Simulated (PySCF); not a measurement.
PySCF input:

```python
from pyscf import gto, scf, dft

mol = gto.M(
    atom='''
    N    -0.00000000   -0.00000000   -1.05712003
    P     0.00000000    0.00000000    0.49332268
    ''',
    basis='def2-tzvpd',
    charge=-1,
    spin=1,
    symmetry='C2v',
    verbose=4,
)

mf = dft.UKS(mol, xc='m062x').density_fit(auxbasis='def2-universal-jkfit')
mf.grids.level = 4
mf.conv_tol = 1e-9
mf.max_cycle = 100
mf.max_memory = 1500
mf.kernel()
if not mf.converged:
    mf = mf.newton()
    mf.kernel(mf.make_rdm1())
mf.analyze()
```

### Question
Which total energy does the run end on?

### Answer
-396.05860 Eh (M06-2X/def2-TZVPD).
